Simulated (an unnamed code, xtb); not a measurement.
## C3H4F2Se: which of two isomers lies lower

Structure a: `FC1(F)CC[Se]1`, a singlet. Structure b: `CC(=[Se])C(F)F`, a singlet. Both are isolated molecules in the gas phase, relaxed with B3LYP/def2-SVP, each in the lowest conformer that the search found.

a (Å):

```xyz
10

C    -1.7334    2.4482   -0.2361
C    -0.9938    1.2738   -0.8842
C     0.4468    1.5775   -0.4237
F    -2.5018    2.0884    0.8150
F    -2.5317    3.1393   -1.0732
Se   -0.0437    3.3785    0.2877
H    -1.3932    0.3052   -0.5451
H    -1.1038    1.3389   -1.9762
H     0.8112    0.9249    0.3799
H     1.1914    1.6311   -1.2278
```

b (Å):

```yaml
atoms:
  - { symbol: C, position_ang: [-0.3244, 2.9766, -0.3014] }
  - { symbol: C, position_ang: [-1.3100, 1.9872, -0.8312] }
  - { symbol: C, position_ang: [-0.9982, 0.5385, -0.4969] }
  - { symbol: F, position_ang: [0.2273, 0.2157, -0.9978] }
  - { symbol: F, position_ang: [-0.9316, 0.3930, 0.8563] }
  - { symbol: Se, position_ang: [-2.7512, 2.3744, -1.7801] }
  - { symbol: H, position_ang: [-0.2626, 2.8805, 0.7971] }
  - { symbol: H, position_ang: [-0.5900, 4.0055, -0.5713] }
  - { symbol: H, position_ang: [0.6819, 2.7346, -0.6869] }
  - { symbol: H, position_ang: [-1.7463, -0.1628, -0.8975] }
```

Quicker runs give these differences E(b) − E(a): GFN2-xTB +6.2 kcal/mol; HF/STO-3G +34.7 kcal/mol (at GFN2-xTB geometries); r2SCAN-D4/def2-SVP +3.7 kcal/mol (at GFN2-xTB geometries).

Problem. Estimate E(b) − E(a) at the level CCSD(T)/def2-SVP + ΔMP2/def2-TZVPP.

Solution. Not settled: CCSD(T)/def2-SVP + ΔMP2/def2-TZVPP gives E(b) − E(a) = +3.7 kcal/mol, but this leans on the basis-set step: CCSD(T) alone gives −1.7 kcal/mol.

How the difference moves with the method:

```
                             level        geometry  E(b) − E(a) (kcal/mol)  departure from the last row (kcal/mol)  job, with rough time for the two
                          GFN2-xTB        GFN2-xTB                      +6.2                                    +2.4                      optimisation
                         HF/STO-3G        GFN2-xTB                     +34.7                                   +31.0              single point, 0.56 s
                r2SCAN-D4/def2-SVP        GFN2-xTB                      +3.7                                     0.0               single point, 5.4 s
                    B3LYP/def2-SVP  B3LYP/def2-SVP                      +1.8                                    −1.9                optimisation, 73 s
                       HF/def2-SVP  B3LYP/def2-SVP                      −0.9                                    −4.6           part of the CCSD(T) run
                      MP2/def2-SVP  B3LYP/def2-SVP                      −1.5                                    −5.2           part of the CCSD(T) run
                  CCSD(T)/def2-SVP  B3LYP/def2-SVP                      −1.7                                    −5.5                      single point
CCSD(T)/def2-SVP + ΔMP2/def2-TZVPP  B3LYP/def2-SVP                      +3.7                                                        single point, 88 s
```

As drawn, b has 1 C=Se in place of 2 C–Se. Structure a has a 4-membered ring, b no ring.

HF/def2-SVP, MP2/def2-SVP, CCSD(T)/def2-SVP put the two in the other order. The largest departure from CCSD(T)/def2-SVP + ΔMP2/def2-TZVPP is that of HF/STO-3G, 31.0 kcal/mol. The last row adds to CCSD(T) the change of the MP2 difference between the two basis sets, here +5.5 kcal/mol, a large step that makes the value less sure.

With thermal terms from frequencies at re-optimised GFN2-xTB minima (ideal gas, soft modes damped towards free rotors, one conformer each, 298.15 K, 1 atm): the zero-point term adds −0.5 kcal/mol; ΔH is +3.7 and ΔG +2.4 kcal/mol.

The correlated steps freeze 14 core orbitals; the filled d shell of Se is correlated, in a basis made for valence electrons. Codes used: unnamed code, xtb 6.7.1; the last row on 2 threads of Arm Neoverse V2 on a shared host.
